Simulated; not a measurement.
Results at the PBE0-D4/def2-TZVP geometry: HOMO–LUMO gap (PBE/def2-TZVPP) 3.51 eV; HOMO energy (B3LYP/def2-TZVPP) -6.11 eV; LUMO energy (PBE0/def2-TZVPP) -0.77 eV.

Task: Which molecule gave them?
A. `N[SiH2][Al]([NH2])[F]`
B. `FC1NB[SiH2]1`
C. `C1[NH][SnH2][SiH2]1`
D. `[SiH3]/N=[CH]\[SnH3]`

Result: C. The others give `[SiH3]/N=[CH]\[SnH3]`: 2.92, -6.36, -1.41; `FC1NB[SiH2]1`: 4.64, -7.49, -0.82; `N[SiH2][Al]([NH2])[F]`: 4.38, -7.05, -0.82.

B3LYP here is the variant with VWN-RPA as its local correlation; programs differ in this.

Wall times of runs on species here: PBE0-D4/def2-TZVP relaxation (4 runs), 9 s to 3.1 min each. They ran on 4 threads of various AMD EPYC and Arm Neoverse processors. Shared hosts; development build.
